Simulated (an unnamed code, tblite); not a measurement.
Removing and adding an electron: ZrCp2(CCH)2 (C14H12Zr). Charge 0, multiplicity 1. Geometry: PBE-D4/def2-SVP. The unnamed code, gas phase; energy differences of separate SCF runs; the oxidised species was run as a doublet alone; the reduced species was run as a doublet alone.

```xyz
27

Zr   -0.0132    0.0972   -0.1325
C    -0.4138    0.1409    2.3548
C    -1.5653    0.7289    1.7576
C    -1.1664    1.9590    1.1489
C     0.2287    2.1283    1.3678
C     0.7003    0.9973    2.1023
H    -0.3888   -0.8015    2.9152
H    -2.5792    0.3105    1.7502
H    -1.8197    2.6360    0.5874
H     0.8412    2.9634    1.0125
H     1.7361    0.8264    2.4217
C     1.1225   -2.0479    0.4868
C     1.7026   -1.6659   -0.7557
C     0.6857   -1.7310   -1.7543
C    -0.5176   -2.1788   -1.1363
C    -0.2556   -2.3623    0.2525
H     1.6458   -2.1089    1.4491
H     2.7382   -1.3468   -0.9164
H     0.8034   -1.4546   -2.8089
H    -1.4804   -2.3249   -1.6368
H    -0.9781   -2.7084    1.0019
C    -1.8009    0.4624   -1.3888
C    -2.7559    0.7237   -2.1364
H    -3.5860    0.9552   -2.7930
C     1.5730    1.2864   -1.1217
C     2.4089    1.9617   -1.7416
H     3.1346    2.5536   -2.2864
```

In the def2 sets Zr takes a core potential; there is no spin–orbit coupling. The xTB rows come from tblite. HOMO above LUMO, or a gap near zero within one spin, warns that the state may not be the lowest or that an electron is smeared out.

```json
{"level": "GFN1-xTB", "−HOMO (eV)": "11.18", "vertical IE (eV)": "13.28", "−LUMO (eV)": "9.01", "vertical EA (eV)": "6.58", "HOMO–LUMO gap (eV)": "2.17", "IE − EA (eV)": "6.70", "remarks": "–"}
{"level": "GFN2-xTB", "−HOMO (eV)": "9.65", "vertical IE (eV)": "11.91", "−LUMO (eV)": "7.35", "vertical EA (eV)": "4.80", "HOMO–LUMO gap (eV)": "2.30", "IE − EA (eV)": "7.11", "remarks": "–"}
{"level": "PBE-D4/def2-SVP", "−HOMO (eV)": "5.66", "vertical IE (eV)": "7.81", "−LUMO (eV)": "2.72", "vertical EA (eV)": "0.63", "HOMO–LUMO gap (eV)": "2.94", "IE − EA (eV)": "7.18", "remarks": "HOMO above zero (-1 doublet), gap within one spin near zero (+1 doublet)"}
{"level": "PBE0-D4/def2-SVP", "−HOMO (eV)": "6.71", "vertical IE (eV)": "8.19", "−LUMO (eV)": "1.95", "vertical EA (eV)": "0.65", "HOMO–LUMO gap (eV)": "4.76", "IE − EA (eV)": "7.55", "remarks": "HOMO above zero (-1 doublet)"}
```

   A HOMO above zero means that the electron is unbound at that level or that self-interaction error raises the level; the energy of removing that electron tells which. Raw xTB energy differences between charge states are shifted by several eV; the methods need an empirical correction for them. Sets without diffuse functions give affinities that are too small.

Wall times with 27 atoms in the input: PBE-D4/def2-SVP single point in the unnamed code (3 runs), 9 to 22 s each on 4 threads; PBE0-D4/def2-SVP single point in the unnamed code (3 runs), 17 s to 2.2 min each on 4 threads. They ran on Arm Neoverse V2. The hosts were shared, so the times are rough. The unnamed code was a development build.
